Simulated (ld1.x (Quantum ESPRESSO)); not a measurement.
**phosphorus TM: all-electron and pseudo phase curves**

ld1.x (Quantum ESPRESSO) 7.5 input, shortened:

```
&input
   title='P', zed=15., rel=1, dft='PBE', iswitch=3,
   config='[Ne] 3s2 3p3 3d-2'
 /
 &inputp
   pseudotype=2, tm=.true., lloc=0,
   nlcc=.true., rcore=0.20
 /
3
2P  2  1   6.00   0.00  0.40  0.40  0.0
3D  3  2  -2.00  -0.20  0.75  0.75  0.0
2S  1  0   2.00   0.00  0.70  0.70  0.0
 &test
   configts(1)='2s2 2p6 3s2 3p3'
 /
```

Occupied shells without a wave of their own: 3p, 3s. They enter only through the test configuration that unscreens the potential, and ld1.x also counts them in the model core charge.

The phase is arctan(r·u′/u) with u = r·R(r), unwrapped; energies in Ry, scanned from -15 to 5 Ry. A pole is an energy at which the radial function vanishes at the test radius. The pseudo phase is shifted by a multiple of π to meet the all-electron one at the reference energy, and phase errors are pseudo minus all-electron; the curves can meet again beyond the range given. Levels narrower than the energy grid can be missing from the lists of poles.

For each channel, where are the poles, and over which energies does the pseudopotential scatter like the atom?

| channel | radius (bohr) | reference energy (Ry) | poles, all-electron | poles, pseudo | unbroken range about the reference energy with phases within 0.05 rad | phase error 1 Ry above the reference energy (rad) |
| --- | --- | --- | --- | --- | --- | --- |
| s | 0.85 | -12.79 | -9.27 | -9.31 | below 4.4 | -0.000 |
| p | 0.85 | -9.15 | -6.42 | -6.44 | the whole range | -0.001 |
| d | 0.85 | -0.20 | none | 3.11 | below 2.1 | -0.003 |

A Bessel basis up to 400 Ry misses an occupied level by 0.17 Ry, so cutoffs and ghosts were not judged. The potential misses its own reference levels by up to 0.4 eV. ld1.x takes every shell without a wave as core, so the model core holds the 3p, 3s electrons as well and exchange and correlation see them twice. This cancels in the reference configuration, but the file is broken for other ones, and its errors say nothing about a proper core correction.

Phases in the p channel:

| E (Ry) | all-electron | pseudo |
| --- | --- | --- |
| -15.00 | 1.071 | 1.069 |
| -14.52 | 1.039 | 1.036 |
| -14.04 | 0.999 | 0.996 |
| -13.56 | 0.949 | 0.945 |
| -13.08 | 0.884 | 0.880 |
| -12.60 | 0.797 | 0.792 |
| -12.12 | 0.676 | 0.670 |
| -11.64 | 0.500 | 0.494 |
| -11.16 | 0.245 | 0.239 |
| -10.68 | -0.103 | -0.108 |
| -10.20 | -0.491 | -0.494 |
| -9.72 | -0.823 | -0.824 |
| -9.24 | -1.061 | -1.061 |
| -8.76 | -1.225 | -1.225 |
| -8.28 | -1.339 | -1.339 |
| -7.80 | -1.422 | -1.423 |
| -7.32 | -1.485 | -1.486 |
| -6.84 | -1.535 | -1.536 |
| -6.36 | -1.575 | -1.577 |
| -5.88 | -1.609 | -1.611 |
| -5.40 | -1.638 | -1.640 |
| -4.92 | -1.663 | -1.665 |
| -4.44 | -1.685 | -1.688 |
| -3.96 | -1.705 | -1.709 |
| -3.48 | -1.724 | -1.728 |
| -3.00 | -1.741 | -1.746 |
| -2.52 | -1.758 | -1.763 |
| -2.04 | -1.774 | -1.779 |
| -1.56 | -1.789 | -1.795 |
| -1.08 | -1.804 | -1.811 |
| -0.60 | -1.819 | -1.826 |
| -0.12 | -1.834 | -1.842 |
| 0.36 | -1.849 | -1.857 |
| 0.84 | -1.864 | -1.873 |
| 1.32 | -1.879 | -1.890 |
| 1.80 | -1.895 | -1.907 |
| 2.28 | -1.912 | -1.925 |
| 2.76 | -1.929 | -1.944 |
| 3.24 | -1.948 | -1.964 |
| 3.72 | -1.967 | -1.985 |
| 4.20 | -1.987 | -2.007 |
| 4.68 | -2.009 | -2.032 |

Time and hardware: the run behind this took 0.97 s of wall time on one thread (processor not recorded).
